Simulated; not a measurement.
Reactions of C3H5BO (`OCB1C=C1`).

Calculated with an electronic-structure code (gas phase, PBE0-D4/def2-TZVP geometries, no zero-point term in ΔE). CBS: MP2 limit from def2 TZ/QZ plus the TZ coupled-cluster correction, frozen cores. This one scheme is used for every species, atoms too. DFT in def2-TZVPP. No spin–orbit coupling; open shells (•) take unrestricted orbitals. Spin–orbit coupling would lower the free atoms: a little for B, C, O. Bonds to Br are less sure, by a few kJ/mol each and by 10 to 20 or more in all where they break to atoms, as the def2 sets lack core-valence functions. Scalar relativity is left out up to krypton. Each species was taken in one conformer, which may not be the lowest.

```csv
reaction,PBE-D4 (eV),ωB97X-V (eV),CCSD(T)/CBS(def2) (eV)
`OCB1C=C1` + H–F → `FB1C=C1` + CH₃OH,-1.04,-1.11,-1.05
`OCB1C=C1` + HBr → `BrB1C=C1` + CH₃OH,-0.67,-0.69,-0.74
`OCB1C=C1` + HCl → `ClB1C=C1` + CH₃OH,-0.74,-0.76,-0.76
`OCB1C=C1` → `OCC1=CB1`,0.07,0.05,0.08
`OCB1C=C1` + `CB(C)C` → `CB1C=C1` + `CB(C)CO`,-0.06,-0.06,-0.06
`OCB1C=C1` + `N[SiH2][SiH3]` → `N[SiH2][SiH2]CO` + `B1C=C1`,0.21,0.21,0.19
`OCB1C=C1` → `BC1=CCO1`,0.66,0.78,0.76
`OCB1C=C1` → B• + 3 C• + 5 H• + O•,44.60,43.24,42.98
`OCB1C=C1` + `N#CO` → `N#COCO` + `B1C=C1`,0.40,0.33,0.39
`OCB1C=C1` + `FC#CF` → `FB1C=C1` + `OCC#CF`,-2.39,-2.46,-2.57
```

Largest T1 diagnostic: 0.014, for `N#CO`.

Wall times of runs on species here (2 to 14 atoms): PBE-D4/def2-TZVPP single point (20 runs), 0.2 to 8 s each; PBE0-D4/def2-TZVP vibrational analysis (17 runs), 1.2 s to 6.6 min each. They ran on 2 to 4 threads of various AMD EPYC, Arm Neoverse and Intel Xeon processors (where recorded). Some hosts were shared, so the times are rough. The program was a development build.
